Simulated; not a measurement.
Relaxation of SiF3(CH3) (start shape: square pyramidal with the centre at the apex). Method: PBE/def2-TZVP, restricted.

Input:
```yaml
crystal:
  periodic: [false, false, false]
  atoms:
    - { symbol: Si, position_ang: [-0.78, 0.0, 0.7184] }
    - { symbol: C, position_ang: [0.913, 0.0, -0.0711] }
    - { symbol: H, position_ang: [1.677, 0.0, 0.7063] }
    - { symbol: H, position_ang: [1.0256, -0.8898, -0.6905] }
    - { symbol: H, position_ang: [1.0256, 0.8898, -0.6905] }
    - { symbol: F, position_ang: [-0.78, 1.521, 0.0091] }
    - { symbol: F, position_ang: [-2.301, 0.0, 0.0091] }
    - { symbol: F, position_ang: [-0.78, -1.521, 0.0091] }
basis:
  gaussian: { orbitals: def2-TZVP }
hamiltonian:
  xc: pbe
magnetization:
  spin_polarized: false
relax:
  f_tol: 0.004
  max_steps: 150
  escape_saddle: false
```

Output:

```
[...]
these checks for a lower state are left out or cut short: starts, cluster_reference, orbital_swaps, neighbouring_geometries, increment
integrals: 0.09 GiB planned
1032 factors; their error is unknown
mean field: 0.62 GiB planned
mean field evaluation 64: about -17109.2333 eV, gradient 5.7e-6 eV
mean field -17109.23332486 eV, -628.7527276339 hartree, gradient 5.7e-6 eV, S^2 0.000000; 0 other end points of the search recorded, 0 dependent functions left out
the calculation of the forces begins
reference -17109.23335994 eV, -628.7527289231 hartree; 25, 25 occupied and 154, 154 virtual orbitals, 1032 factors
relax step   6: F+E_penalty+E_count = -17109.23332486 eV  Δ(F+E_penalty+E_count) = -2.777e-1 eV  max|allowed force component| = 1.959e0 eV/Å  Δτ_max = 0.1941 Å  (39 SCF iters, accepted)
these checks for a lower state are left out or cut short: starts, cluster_reference, orbital_swaps, neighbouring_geometries, increment
integrals: 0.09 GiB planned
1032 factors; their error is unknown
mean field: 0.62 GiB planned
mean field -17109.68984293 eV, -628.7695043633 hartree, gradient 2.5e-5 eV, S^2 0.000000; 0 other end points of the search recorded, 0 dependent functions left out
the calculation of the forces begins
reference -17109.68987831 eV, -628.7695056635 hartree; 25, 25 occupied and 154, 154 virtual orbitals, 1032 factors
relax step   7: F+E_penalty+E_count = -17109.68984293 eV  Δ(F+E_penalty+E_count) = -4.565e-1 eV  max|allowed force component| = 1.589e0 eV/Å  Δτ_max = 0.1949 Å  (37 SCF iters, accepted)
these checks for a lower state are left out or cut short: starts, cluster_reference, orbital_swaps, neighbouring_geometries, increment
integrals: 0.09 GiB planned
1032 factors; their error is unknown
mean field: 0.62 GiB planned
mean field -17110.18958143 eV, -628.7878694144 hartree, gradient 2.4e-5 eV, S^2 0.000000; 0 other end points of the search recorded, 0 dependent functions left out
the calculation of the forces begins
reference -17110.18961645 eV, -628.7878707016 hartree; 25, 25 occupied and 154, 154 virtual orbitals, 1032 factors
relax step   8: F+E_penalty+E_count = -17110.18958143 eV  Δ(F+E_penalty+E_count) = -4.997e-1 eV  max|allowed force component| = 1.420e0 eV/Å  Δτ_max = 0.1951 Å  (37 SCF iters, accepted)
these checks for a lower state are left out or cut short: starts, cluster_reference, orbital_swaps, neighbouring_geometries, increment
integrals: 0.09 GiB planned
1032 factors; their error is unknown
mean field: 0.63 GiB planned
mean field -17110.73135695 eV, -628.8077792977 hartree, gradient 2.1e-5 eV, S^2 0.000000; 0 other end points of the search recorded, 0 dependent functions left out
the calculation of the forces begins
reference -17110.73139180 eV, -628.8077805782 hartree; 25, 25 occupied and 154, 154 virtual orbitals, 1032 factors
relax step   9: F+E_penalty+E_count = -17110.73135695 eV  Δ(F+E_penalty+E_count) = -5.418e-1 eV  max|allowed force component| = 1.016e0 eV/Å  Δτ_max = 0.1947 Å  (37 SCF iters, accepted)
these checks for a lower state are left out or cut short: starts, cluster_reference, orbital_swaps, neighbouring_geometries, increment
integrals: 0.09 GiB planned
1032 factors; their error is unknown
mean field: 0.63 GiB planned
mean field evaluation 96: about -17111.1032 eV, gradient 2.5e-1 eV
mean field -17111.10333338 eV, -628.8214491792 hartree, gradient 1.8e-5 eV, S^2 0.000000; 0 other end points of the search recorded, 0 dependent functions left out
the calculation of the forces begins
reference -17111.10336779 eV, -628.8214504439 hartree; 25, 25 occupied and 154, 154 virtual orbitals, 1032 factors
relax step  10: F+E_penalty+E_count = -17111.10333338 eV  Δ(F+E_penalty+E_count) = -3.720e-1 eV  max|allowed force component| = 6.116e-1 eV/Å  Δτ_max = 0.1988 Å  (37 SCF iters, accepted)
these checks for a lower state are left out or cut short: starts, cluster_reference, orbital_swaps, neighbouring_geometries, increment
integrals: 0.09 GiB planned
1032 factors; their error is unknown
mean field: 0.63 GiB planned
mean field -17111.30280316 eV, -628.8287795585 hartree, gradient 1.9e-5 eV, S^2 0.000000; 0 other end points of the search recorded, 0 dependent functions left out
the calculation of the forces begins
reference -17111.30283732 eV, -628.8287808138 hartree; 25, 25 occupied and 154, 154 virtual orbitals, 1032 factors
relax step  11: F+E_penalty+E_count = -17111.30280316 eV  Δ(F+E_penalty+E_count) = -1.995e-1 eV  max|allowed force component| = 3.345e-1 eV/Å  Δτ_max = 0.1998 Å  (37 SCF iters, accepted)
these checks for a lower state are left out or cut short: starts, cluster_reference, orbital_swaps, neighbouring_geometries, increment
integrals: 0.09 GiB planned
1032 factors; their error is unknown
mean field: 0.63 GiB planned
mean field -17111.34843483 eV, -628.8304564916 hartree, gradient 2.0e-5 eV, S^2 0.000000; 0 other end points of the search recorded, 0 dependent functions left out
the calculation of the forces begins
reference -17111.34846897 eV, -628.8304577459 hartree; 25, 25 occupied and 154, 154 virtual orbitals, 1032 factors
relax step  12: F+E_penalty+E_count = -17111.34843483 eV  Δ(F+E_penalty+E_count) = -4.563e-2 eV  max|allowed force component| = 2.872e-2 eV/Å  Δτ_max = 0.1232 Å  (30 SCF iters, accepted)
these checks for a lower state are left out or cut short: starts, cluster_reference, orbital_swaps, neighbouring_geometries, increment
integrals: 0.09 GiB planned
1032 factors; their error is unknown
mean field: 0.63 GiB planned
mean field -17111.34859218 eV, -628.8304622739 hartree, gradient 2.0e-5 eV, S^2 0.000000; 0 other end points of the search recorded, 0 dependent functions left out
the calculation of the forces begins
reference -17111.34862631 eV, -628.8304635283 hartree; 25, 25 occupied and 154, 154 virtual orbitals, 1032 factors
relax step  13: F+E_penalty+E_count = -17111.34859218 eV  Δ(F+E_penalty+E_count) = -1.573e-4 eV  max|allowed force component| = 2.583e-2 eV/Å  Δτ_max = 0.0092 Å  (32 SCF iters, accepted)
these checks for a lower state are left out or cut short: starts, cluster_reference, orbital_swaps, neighbouring_geometries, increment
integrals: 0.09 GiB planned
1032 factors; their error is unknown
mean field: 0.63 GiB planned
mean field evaluation 128: about -17111.3486 eV, gradient 8.5e-2 eV
mean field -17111.34860536 eV, -628.8304627584 hartree, gradient 9.9e-6 eV, S^2 0.000000; 0 other end points of the search recorded, 0 dependent functions left out
the calculation of the forces begins
reference -17111.34863950 eV, -628.8304640129 hartree; 25, 25 occupied and 154, 154 virtual orbitals, 1032 factors
relax step  14: F+E_penalty+E_count = -17111.34860536 eV  Δ(F+E_penalty+E_count) = -1.318e-5 eV  max|allowed force component| = 5.094e-3 eV/Å  Δτ_max = 0.0015 Å  (23 SCF iters, accepted)
these checks for a lower state are left out or cut short: starts, cluster_reference, orbital_swaps, neighbouring_geometries, increment
integrals: 0.09 GiB planned
1032 factors; their error is unknown
mean field: 0.63 GiB planned
mean field -17111.34860834 eV, -628.8304628679 hartree, gradient 7.1e-5 eV, S^2 0.000000; 0 other end points of the search recorded, 0 dependent functions left out
the calculation of the forces begins
reference -17111.34864248 eV, -628.8304641224 hartree; 25, 25 occupied and 154, 154 virtual orbitals, 1032 factors
relax step  15: F+E_penalty+E_count = -17111.34860834 eV  Δ(F+E_penalty+E_count) = -2.980e-6 eV  max|allowed force component| = 1.456e-3 eV/Å  Δτ_max = 0.0005 Å  (19 SCF iters, accepted)
integrals: 0.09 GiB planned
1032 factors; their error is unknown
mean field: 0.63 GiB planned
mean field -17111.34860834 eV, -628.8304628679 hartree, gradient 7.1e-5 eV, S^2 0.000000; 1 other end points of the search recorded, 0 dependent functions left out
the calculation of the forces begins
reference -17111.34864248 eV, -628.8304641224 hartree; 25, 25 occupied and 154, 154 virtual orbitals, 1032 factors
Total energy: -17111.34864248 eV, -628.8304641224 hartree
Atom 0 at    -0.843382     0.000001    -0.045146 Å, force     0.000994    -0.000000     0.000287 eV/Å
Atom 1 at     1.001420    -0.000000     0.053569 Å, force    -0.001456     0.000000    -0.000231 eV/Å
Atom 2 at     1.332009    -0.000002     1.100962 Å, force     0.000162    -0.000000    -0.000152 eV/Å
Atom 3 at     1.414405    -0.890475    -0.439200 Å, force     0.000274     0.000128     0.000110 eV/Å
Atom 4 at     1.414405     0.890475    -0.439199 Å, force     0.000274    -0.000128     0.000110 eV/Å
Atom 5 at    -1.399952     1.284302    -0.817462 Å, force    -0.000091    -0.000429     0.000193 eV/Å
Atom 6 at    -1.518757     0.000000     1.403836 Å, force    -0.000065     0.000000    -0.000511 eV/Å
Atom 7 at    -1.399948    -1.284300    -0.817460 Å, force    -0.000091     0.000429     0.000193 eV/Å
Dipole moment:     0.506958     0.000000     0.027105 e Å
```

Vibrations at the relaxed geometry, end of the output:

```
Total energy: -17111.34865444 eV, -628.8304645619 hartree
Atom 0 at    -0.843382     0.000001    -0.045146 Å, force     0.000827    -0.000000     0.000366 eV/Å
Atom 1 at     1.001420    -0.000000     0.053569 Å, force    -0.001406    -0.000000    -0.000276 eV/Å
Atom 2 at     1.332009    -0.000002     1.100962 Å, force     0.000133     0.000000    -0.000163 eV/Å
Atom 3 at     1.414405    -0.890475    -0.439200 Å, force     0.000249     0.000072     0.000119 eV/Å
Atom 4 at     1.414405     0.890475    -0.439199 Å, force     0.000249    -0.000072     0.000119 eV/Å
Atom 5 at    -1.399952     1.284301    -0.817462 Å, force    -0.000020    -0.000378     0.000194 eV/Å
Atom 6 at    -1.518757     0.000000     1.403836 Å, force    -0.000012    -0.000000    -0.000554 eV/Å
Atom 7 at    -1.399948    -1.284300    -0.817460 Å, force    -0.000020     0.000378     0.000194 eV/Å
Dipole moment:     0.506958     0.000000     0.027102 e Å
Vibrations: -129.29 219.87 219.91 311.38 311.38 369.07 666.88 767.81 767.88 863.17 942.39 942.45 1254.56 1406.84 1406.88 2992.62 3076.06 3076.07 cm⁻¹, zero-point energy 1.214749 eV
```

Outcome: the intended bonds are there, in a shape that is tetrahedral; first-order saddle, 129i cm⁻¹. The symmetry of the start probably held the run here. Following the imaginary mode down leads 0.044 eV lower, to a minimum (same bonds, tetrahedral; C3v). Bonds are judged by distance (1.2 times the sum of covalent radii, 1.32 for bridging hydrogen, 1.5 where pieces are held stiffly; atoms across a flat four-ring of two O, N, S or halogen bridges, and doubly bridged s-block atoms, are not joined).
